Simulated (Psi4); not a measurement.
CH6CdGeS (SMILES C[S][Cd][GeH3]), singlet, geometry from GFN2-xTB (such geometries of metal compounds can be far from the true shape) (core potentials on Cd).

Input for Psi4:
```
memory 2 GB

molecule {
0 1
  Cd    0.10862548   -0.04748914   -0.29203561
  S    -0.41555180   -0.75714090   -2.56326565
  C    -2.18869913   -1.15765281   -2.28521290
  H    -2.29070560   -1.94678913   -1.53891431
  H    -2.56698143   -1.51399519   -3.23943669
  H    -2.73987863   -0.26425764   -1.98917646
  Ge    0.61786298    0.69791774    2.10182219
  H     0.93298488   -0.36434416    3.13082796
  H     1.84391342    1.57028341    2.24344215
  H    -0.38394742    1.52538507    2.87618391
}

set basis def2-sv(p)

energy('scf')
print_variables()
```

Q: What does this run give for the nuclear repulsion energy, dipole moment, number of basis functions, total energy?

A: 
| Property | Result |
|---|---|
| nuclear repulsion energy | 409.4709 Eh |
| dipole moment | 1.26 D |
| number of basis functions | 100 |
| total energy | -2680.670187 Ha |
